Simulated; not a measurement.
One change: `CCNC` becomes `CC[N](C)[GaH][Cl]`.

PBE0-D4/def2-TZVP geometries, multiplicity 1. Each molecule was computed in one conformer, which needn't be the lowest.

Scalar relativity is left out up to krypton.

| property | `CCNC` |
| --- | --- |
| LUMO energy (B3LYP/def2-TZVPP) / eV | 0.88 |
| HOMO energy (ωB97M-V/def2-TZVPP) / eV | -8.75 |
| HOMO energy (PBE0/def2-TZVPP) / eV | -6.37 |
| LUMO energy (PBE0/def2-TZVPP) / eV | 1.23 |
| LUMO energy (PBE/def2-TZVPP) / eV | 0.41 |
| size of the dipole moment (ωB97M-V/def2-TZVPP) / D | 0.90 |

Give the same properties after the change, and the shifts. (Best estimate.)

The calculation gave: 
```csv
property,`CC[N](C)[GaH][Cl]`,shift
LUMO energy (B3LYP/def2-TZVPP) / eV,-1.02,-1.90
HOMO energy (ωB97M-V/def2-TZVPP) / eV,-8.87,-0.12
HOMO energy (PBE0/def2-TZVPP) / eV,-6.60,-0.23
LUMO energy (PBE0/def2-TZVPP) / eV,-0.77,-2.00
LUMO energy (PBE/def2-TZVPP) / eV,-1.52,-1.93
size of the dipole moment (ωB97M-V/def2-TZVPP) / D,2.50,1.60
```

With PBE0 the HOMO falls by 0.23 eV and the LUMO falls by 2.00 eV, so the gap narrows by about 1.77 eV. PBE moves the HOMO by -0.45 eV and ωB97M-V by -0.12 eV. Dipoles are sizes alone; their direction can turn.

B3LYP here is the variant with VWN-RPA as its local correlation; programs differ in this.

Positive LUMOs are unbound, so they and the gaps depend on the basis.

Wall times of runs on species here (13 to 15 atoms): PBE0-D4/def2-TZVPP single point (2 runs), 2.3 to 11 s each on 2 to 4 threads, plus one NVIDIA H100 GPU for one of the runs; PBE0-D4/def2-TZVP vibrational analysis, 2 min on 4 threads. The processor was AMD EPYC 7R13 (where recorded). Some hosts and some GPUs were shared, and the program was a development build.
